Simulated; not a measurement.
`CO[SiH2][GeH3]`. Charge 0, multiplicity 1.

```xyz
12

C    -1.502    1.235    0.465
O    -1.448    0.130   -0.407
Si   -0.056   -0.373   -1.125
Ge    1.583   -1.081    0.461
H    -2.541    1.387    0.759
H    -0.907    1.063    1.370
H    -1.140    2.149   -0.021
H    -0.438   -1.500   -2.011
H     0.534    0.726   -1.945
H     2.001    0.066    1.400
H     2.847   -1.561   -0.276
H     1.067   -2.239    1.332
```

(1) What are the harmonic wavenumbers in cm⁻¹ at PBE0-D4/def2-TZVP (finite differences of forces, unscaled)? (Best estimate.)

(2) Is this a minimum?

(3) Give the ideal-gas thermochemistry at 298.15 K and 1 bar (rigid rotor, harmonic oscillator; point group C1, symmetry number 1).

## Answers

(1) Computed: 55, 82, 89, 155, 232, 339, 348, 462, 580, 743, 772, 780, 862, 883, 894, 933, 1152, 1182, 1213, 1482, 1493, 1497, 2135, 2142, 2147, 2182, 2240, 3011, 3071, 3124.

(2) Yes, all 30 modes are real.

(3) Zero-point energy 217.0 kJ/mol; H(298) − E = 240.6 kJ/mol; entropy 376.1 J/(mol·K), of which translation 170.2, rotation 115.0, vibration 91.0; G(298) − E = 128.5 kJ/mol. Modes under 100 cm⁻¹ are hindered rotations or soft bends, so the harmonic entropy is rough.

Wall-clock times of runs on this molecule (12 atoms): PBE0-D4/def2-TZVP relaxation, 44 s; PBE0-D4/def2-TZVP vibrational analysis, 2.8 min. They ran on 4 threads of Arm Neoverse V1. The hosts were shared with other jobs. The program was a development build.
